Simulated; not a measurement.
Reactions of C2H10GeSi (`[CH3][GeH]([CH3])[SiH3]`).

Program: an electronic-structure code. Geometries: PBE0-D4/def2-TZVP. ΔE: electronic, gas phase. CBS: MP2 limit from def2 TZ/QZ plus the TZ coupled-cluster correction, frozen cores. For Ga, Ge, Se outer-core shells are correlated without core-valence functions, which leaves a few kJ/mol of doubt a bond. Scalar relativity is left out up to krypton. One conformer a species, not always the lowest.

Problem. Order these by ΔE at CCSD(T)/CBS, lowest first. (Best estimate.)
A. `[CH3][GeH]([CH3])[SiH3]` + `NB[SeH]` → `NB[Se][SiH3]` + `[CH3][GeH2][CH3]`
B. `[CH3][GeH]([CH3])[SiH3]` + `O[Si](F)(Cl)O[SiH3]` → `F[Si](Cl)(O[SiH3])O[SiH3]` + `[CH3][GeH2][CH3]`
C. `[CH3][GeH]([CH3])[SiH3]` + `NB(O)Cl` → `NB(Cl)O[SiH3]` + `[CH3][GeH2][CH3]`
D. `[CH3][GeH]([CH3])[SiH3]` + `[CH3][GaH][F]` → `[CH3][GeH2][CH3]` + `[CH3][Ga]([F])[SiH3]`

Solution. B (-21.9 kcal/mol), C (-15.8 kcal/mol), A (-10.6 kcal/mol), D (-1.3 kcal/mol).

Largest T1 diagnostic: 0.014, for `[CH3][Ga]([F])[SiH3]`.

Wall-clock times of runs on species here: PBE0-D4/def2-TZVP vibrational analysis (6 runs), 39 s to 4.2 min each. They ran on 2 to 4 threads of Arm Neoverse V1 (where recorded). Some shared hosts; development build.
